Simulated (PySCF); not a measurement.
Geometry:
| atom | x (Å) | y (Å) | z (Å) |
| --- | --- | --- | --- |
| In1 | 0.566 | 0.810 | -2.030 |
| Se2 | 0.490 | 0.680 | 0.821 |
| C3 | 0.953 | -1.198 | 0.968 |
| C4 | -1.434 | 0.486 | 0.964 |
| H5 | 0.439 | -1.766 | 0.181 |
| H6 | 0.684 | -1.569 | 1.966 |
| H7 | 2.039 | -1.273 | 0.826 |
| H8 | -1.794 | -0.206 | 0.190 |
| H9 | -1.698 | 0.127 | 1.967 |
| H10 | -1.869 | 1.480 | 0.798 |
| H11 | 2.290 | 0.754 | -2.249 |
| H12 | -0.300 | 2.308 | -2.210 |
| H13 | -0.336 | -0.685 | -2.169 |

Geometry: PBE0-D3(BJ)/def2-SVP; GIAO shifts from PySCF 2.14, gas phase, scalar relativity only through the core potential, averaged over equivalent atoms.

At PBE0/pcSseg-1 (def2-TZVP on In) (170 basis functions, 22 s wall time on 1 thread of an Arm Neoverse V2, shared host):
```csv
atoms,δ (ppm)
Se2,-37.1
C3/C4,19.8
H11/H12/H13,4.98
H5/H6/H7/H8/H9/H10,1.98
```

Scale: $^{77}$Se (σref 1769.71) against Me2Se; $^{13}$C (σref 184.41), $^{1}$H (σref 31.27) vs TMS (reference shieldings calculated alike).

Question: Estimate the result of repeating the calculation with KT2/pcSseg-1 (def2-TZVP on In).

Answer: 
| atoms | δ at KT2/pcSseg-1 (def2-TZVP on In) | change |
| --- | --- | --- |
| Se2 | -36.0 | +1.1 |
| C3/C4 | 21.2 | +1.4 |
| H11/H12/H13 | 5.17 | +0.19 |
| H5/H6/H7/H8/H9/H10 | 2.02 | +0.04 |

δ = σ(ref) − σ, references computed at the same level: Me2Se for $^{77}$Se (σ = 1721.33 ppm); TMS for $^{13}$C (σ = 183.22 ppm), $^{1}$H (σ = 31.18 ppm).

The largest change is at C3/C4 (carbon bonded to Se, 3 H). Cost: 170 basis functions, 26 s wall time on 1 thread of an Arm Neoverse V2, shared host.

In is described by an effective core potential, so it has no shielding of its own here; spin–orbit effects on the atoms bonded to it, which can be large, are absent, and the values of these neighbours are rough. Relativistic effects, spin–orbit coupling among them, are left out; they matter for Se and for the light atoms bonded to it.
